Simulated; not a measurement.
Reactions of CH8GeOSi (`O[CH]([SiH3])[GeH3]`).

Computed with an electronic-structure code on PBE0-D4/def2-TZVP structures; ΔE is electronic, products minus reactants. CCSD(T)/CBS is the MP2 limit (def2-TZVPP, def2-QZVPP) plus CCSD(T) − MP2 in def2-TZVPP, frozen cores. This one scheme is used for every species, atoms too. Functionals use def2-TZVPP. B3LYP here is the variant with VWN-RPA as its local correlation; programs differ in this. No spin–orbit coupling; open shells (•) take unrestricted orbitals. Spin–orbit coupling would lower the free atoms: a little for C, O, Si; clearly for Ge. Elements past krypton have def2 core potentials. For Ge, Y outer-core shells are correlated without core-valence functions, so the limit isn't a true one: a few kJ/mol of doubt a bond, and 10 to 20 or more in all where bonds break to atoms. Scalar relativity is left out up to krypton. One conformer a species, not always the lowest.

```json
{"reaction": "`O[CH]([SiH3])[GeH3]` + `O[Si](F)(Cl)O[SiH3]` → `F[Si](Cl)(O[SiH3])O[SiH3]` + `O[CH2][GeH3]`", "MP2/CBS(def2) (kJ/mol)": "-118", "r2SCAN-D4 (kJ/mol)": "-114", "B3LYP-D4 (kJ/mol)": "-121", "ωB97M-V (kJ/mol)": "-115", "CCSD(T)/CBS(def2) (kJ/mol)": "-117"}
{"reaction": "`O[CH]([SiH3])[GeH3]` + NH₃ → `N[CH](O)[GeH3]` + SiH₄", "MP2/CBS(def2) (kJ/mol)": "61", "r2SCAN-D4 (kJ/mol)": "51", "B3LYP-D4 (kJ/mol)": "50", "ωB97M-V (kJ/mol)": "52", "CCSD(T)/CBS(def2) (kJ/mol)": "56"}
{"reaction": "`O[CH]([SiH3])[GeH3]` + NH₃ → `N[CH]([SiH3])[GeH3]` + H₂O", "MP2/CBS(def2) (kJ/mol)": "-32", "r2SCAN-D4 (kJ/mol)": "-19", "B3LYP-D4 (kJ/mol)": "-20", "ωB97M-V (kJ/mol)": "-22", "CCSD(T)/CBS(def2) (kJ/mol)": "-27"}
{"reaction": "`O[CH]([SiH3])[GeH3]` + H–F → `F[CH]([SiH3])[GeH3]` + H₂O", "MP2/CBS(def2) (kJ/mol)": "10", "r2SCAN-D4 (kJ/mol)": "-3", "B3LYP-D4 (kJ/mol)": "-3", "ωB97M-V (kJ/mol)": "-1", "CCSD(T)/CBS(def2) (kJ/mol)": "4"}
{"reaction": "`O[CH]([SiH3])[GeH3]` + `C[N](C)[Y]([OH])[OH]` → `C[N](C)[Y]([OH])[O][SiH3]` + `O[CH2][GeH3]`", "MP2/CBS(def2) (kJ/mol)": "-124", "r2SCAN-D4 (kJ/mol)": "-123", "B3LYP-D4 (kJ/mol)": "-125", "ωB97M-V (kJ/mol)": "-122", "CCSD(T)/CBS(def2) (kJ/mol)": "-124"}
{"reaction": "`O[CH]([SiH3])[GeH3]` + `OB(O[SiH3])O[SiH3]` → `[SiH3]OB(O[SiH3])O[SiH3]` + `O[CH2][GeH3]`", "MP2/CBS(def2) (kJ/mol)": "-113", "r2SCAN-D4 (kJ/mol)": "-109", "B3LYP-D4 (kJ/mol)": "-114", "ωB97M-V (kJ/mol)": "-111", "CCSD(T)/CBS(def2) (kJ/mol)": "-112"}
{"reaction": "`O[CH]([SiH3])[GeH3]` + `C=C(C)[SiH3]` → `C=C(C)[SiH2][SiH3]` + `O[CH2][GeH3]`", "MP2/CBS(def2) (kJ/mol)": "-7", "r2SCAN-D4 (kJ/mol)": "-18", "B3LYP-D4 (kJ/mol)": "-15", "ωB97M-V (kJ/mol)": "-9", "CCSD(T)/CBS(def2) (kJ/mol)": "-12"}
{"reaction": "`O[CH]([SiH3])[GeH3]` → C• + Ge• + 8 H• + O• + Si•", "MP2/CBS(def2) (kJ/mol)": "3767", "r2SCAN-D4 (kJ/mol)": "3750", "B3LYP-D4 (kJ/mol)": "3738", "ωB97M-V (kJ/mol)": "3748", "CCSD(T)/CBS(def2) (kJ/mol)": "3768"}
{"reaction": "`O[CH]([SiH3])[GeH3]` + H₂S → `OC([SiH3])S` + GeH₄", "MP2/CBS(def2) (kJ/mol)": "29", "r2SCAN-D4 (kJ/mol)": "22", "B3LYP-D4 (kJ/mol)": "24", "ωB97M-V (kJ/mol)": "24", "CCSD(T)/CBS(def2) (kJ/mol)": "29"}
{"reaction": "`O[CH]([SiH3])[GeH3]` → `C[SiH2][GeH2][OH]`", "MP2/CBS(def2) (kJ/mol)": "-171", "r2SCAN-D4 (kJ/mol)": "-172", "B3LYP-D4 (kJ/mol)": "-167", "ωB97M-V (kJ/mol)": "-164", "CCSD(T)/CBS(def2) (kJ/mol)": "-166"}
```

Largest T1 diagnostic: 0.014, for `C[N](C)[Y]([OH])[OH]`.

Wall times of runs on species here (2 to 17 atoms): PBE0-D4/def2-TZVPP single point (21 runs), 0.15 to 11 s each on 2 to 4 threads, plus one NVIDIA H100 GPU for 6 of the runs; B3LYP-D4/def2-TZVPP single point (21 runs), 0.25 to 16 s each on 2 to 4 threads, plus one NVIDIA H100 GPU for 6 of the runs; CCSD(T)/def2-QZVPP single point (6 runs), 0.75 to 33 s each on 2 threads; wB97M-V/def2-TZVPP single point (21 runs), 0.55 to 29 s each on 2 to 4 threads, plus one NVIDIA H100 GPU for 6 of the runs; CCSD(T)/def2-TZVPP single point (21 runs), 0.25 s to 18 min each on 2 to 4 threads, plus one NVIDIA H100 GPU for 6 of the runs; PBE0-D4/def2-TZVP vibrational analysis (13 runs), 0.8 s to 5.6 min each on 2 to 4 threads, plus one NVIDIA H100 GPU for 2 of the runs. They ran on various AMD EPYC, Arm Neoverse and Intel Xeon processors (where recorded). Some hosts and some GPUs were shared, so the times are rough. The program was a development build.
